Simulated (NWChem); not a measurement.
|  | SMILES | formula | geometry optimised at |
|---|---|---|---|
| A | [Cl][Nb]([Cl])([Cl])=[O] | NbOCl3 | PBE0/def2-SVP |
| B | C=C(F)C(F)F | C3H3F3 | B3LYP/6-31G* (spherical d) |
| C | [CH3][Al]([F])[F] | CH3AlF2 | PBE0/def2-SVP |
| D | C(=C(C)F)(F)F | C3H3F3 | B3LYP/6-31G* (spherical d) |

### Question
Rank by dipole moment, lowest first, as NWChem gives it at M06-2X/def2-SVP; def2 core potentials past Kr. Flexible species stand in one conformer each, which need not be the lowest.

### Answer
A (1.02 D), B (1.68 D), D (2.03 D), C (2.36 D)
